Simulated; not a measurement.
Coupled-cluster diagnostics for Sr2O2.

Geometry of the singlet (PBE-D4/def2-TZVP):

```
atom    x (Å)    y (Å)    z (Å)
 Sr1   1.5779  -0.5578  -0.8776
 Sr2  -0.6173   0.7143   1.6373
  O3  -0.5793  -0.7832  -0.1095
  O4  -0.3814   0.6267  -0.6502
```

In the def2 sets Sr takes a core potential; there is no spin–orbit coupling. Correlated methods freeze 2 core orbitals; core or outer-core shells of Sr are correlated, in sets that lack core-valence functions. The structure holds 1 bond(s) between oxygen atoms. The geometry of the singlet was relaxed on an unsound state (restricted singlet, unstable towards broken spin symmetry at other levels and untested here). Another isomer (singlet) lies 2.84 eV lower at PBE0-D4/def2-TZVP; other spin states weren't run for this one.

Task: Estimate the CCSD(T) correlation energy, the shares of MP2 and (T), T1 and the reference's ⟨S²⟩ for: charge 0, singlet, own geometry in def2-TZVPP; and the rough time on 4 threads of Arm Neoverse V2 on a shared host.

Result: 
```csv
state,basis,correlation (eV),MP2 share (%),(T) share (%),T1,⟨S²⟩ (pure),wall time,remarks
"charge 0, singlet, own geometry",def2-TZVPP,-26.522,94.2,4.1,0.024,0.00 (0.00),28 s,"large T1 (0.024), restricted SCF unstable"
```
Customary marks for T1 are 0.02 (closed shells), 0.045 (open shells) and about 0.05 (3d metals). T1 exceeds 0.02 in 1 of 1 rows and 0.045 in 0; the higher it lies, the less the single-reference result can be trusted.
